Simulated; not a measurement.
`CN[Si](O)(F)Cl` from Hartree–Fock to CCSD(T)

Cartesian coordinates in Å:
```
C 1.4141 0.0040 0.6250
N 0.0991 0.6021 0.4903
Si -1.0365 0.1316 -0.6648
O -1.4146 -1.4431 -0.5554
F -2.2956 1.0691 -0.4322
Cl -0.4605 0.3707 -2.6037
H 1.3794 -1.0351 0.2916
H 2.1783 0.5161 0.0303
H 1.7336 0.0006 1.6703
H 0.0425 1.5499 0.8288
H -1.6397 -1.7659 0.3197
```

Charge 0, multiplicity 1. Geometry: relaxed with PBE0-D4/def2-TZVP. It is one conformer, not always the lowest. Frozen core, restricted reference. CBS rows extrapolate triple and quadruple zeta; past MP2 they add the triple-zeta difference.

```tsv
basis	HF (Eh)	MP2 corr.	CCSD corr.	(T)	CCSD(T) total
def2-TZVPP	-1018.32786	-1.17538	-1.21371	-0.04412	-1019.58569
def2-QZVPP	-1018.36348	-1.27574	–	–	–
CBS(def2)	-1018.36839	-1.35009	-1.38842	as TZ	-1019.80093
```

Wall times of runs on this molecule (11 atoms): PBE0-D4/def2-TZVPP single point, 3.5 s; CCSD(T)/def2-TZVPP single point, 4.9 min. They ran on 4 threads of Arm Neoverse V2. The hosts were shared, and the program was a development build.
